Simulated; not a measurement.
Species: I4+. Configuration: [Kr] 4d10 5s1.75 5p1 6p0.25 (fractional occupations, a model configuration).

Calculated with a radial shooting solver on a logarithmic mesh with Libxc functionals: scalar-relativistic Kohn-Sham, PBEsol, spin-unpolarised, spherical densities, point nucleus.

Energy parts (hartree):
part                        energy
total                  -7109.40969
kinetic                 7462.33805
electron-nucleus      -17121.42657
Hartree                 2726.23130
exchange-correlation    -176.55248

Orbitals (lengths in bohr, moments of r in powers of bohr; <r^-3> diverges for s and p1/2):
orbital  occ.  eigenvalue (hartree)      <r>   <1/r>  <r^-3>     <r^2>
1s          2             -1213.348  0.02723   56.82       -  0.001005
2s          2             -188.9558   0.1172   13.02       -   0.01620
2p          6             -169.8016   0.1025   12.45    5769   0.01283
3s          2             -39.51901   0.3142   4.665       -    0.1129
3p          6             -33.31259   0.3122   4.436    1103    0.1131
3d         10             -24.01197   0.2887   4.199   152.0   0.09860
4s          2              -8.35196   0.7392   1.889       -    0.6172
4p          6              -6.40311   0.7904   1.731   216.6    0.7116
4d         10              -3.55570   0.9114   1.453   22.72    0.9686
5s       1.75              -2.16342    1.773  0.7395       -     3.511
5p          1              -1.68501    2.014  0.6445   32.92     4.541
6p       0.25              -0.77440    4.100  0.3197   9.570     18.70

The highest occupied level is 6p at -21.073 eV. Summed over all electrons, <r^2> = 32.55 bohr^2, which gives a Langevin (diamagnetic) susceptibility term of -25.8 x 10^-6 cm^3/mol.

Time and hardware: the calculation behind this needed 0.13 s of wall time on one thread of Arm Neoverse V2. The host was shared, so the time is rough.
